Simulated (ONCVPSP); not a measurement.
Transferability test, ONCV potential for protactinium (Pa)

protactinium (Pa), optimised norm-conserving Vanderbilt (ONCV), made with ONCVPSP 4.0.1 (PBEsol, scalar-relativistic). Core [Xe] 4f14 5d10, reference 5f2 6s2 6p6 6d2 7s1. Waves: 6s+7s: rc 2.25 bohr, ncon 3, nbas 6, qcut 4.6 1/bohr, 2 projectors; 6p: rc 3.20 bohr, ncon 4, nbas 8, qcut 4.1 1/bohr, 2 projectors, debl 1.6 Ha; 6d: rc 2.95 bohr, ncon 3, nbas 8, qcut 3 1/bohr, 1 projector; 5f: rc 1.30 bohr, ncon 3, nbas 7, qcut 9.4 1/bohr, 2 projectors, debl 1.6 Ha. Local part: polynomial inside 1.20 bohr (lpopt 3, dvloc0 4 Ha). Core correction: Teter function, fcfact 5.75, rcfact 1.

Energies are relative to the spin-unpolarised reference configuration 5f2 6s2 6p6 6d2 7s1; without spin polarisation the order of configurations can differ from experiment. Not all tests gave a result: 1 of 4 tests not solved or not reliable.

```csv
valence configuration,charge,ΔE all-electron (eV),error AE − PS (meV)
5f2 6s2 6p6 6d1 7s2,0,-1.874,-2.9
5f2 6s2 6p6 6d1 7s1,+1,4.754,-4.5
5f3 6s2 6p6 6d0 7s1,+1,5.093,-91
```

Levels in the configuration 5f2 6s2 6p6 6d1 7s1:

| level | all-electron (eV) | pseudo (eV) |
| --- | --- | --- |
| 5f | -8.300 | -8.272 |
| 6s | -51.713 | -51.669 |
| 6p | -28.391 | -28.375 |
| 6d | -7.845 | -7.852 |
| 7s | -9.159 | -9.156 |

Note: ghosts flagged at negative energy: s at -12.1 eV; GHOST(+) flagged for p at 53.7 eV. A true bound ghost makes a file unfit for plane-wave use.

Cost: the ONCVPSP run behind this took 7.4 s of wall time on one thread (processor not recorded).
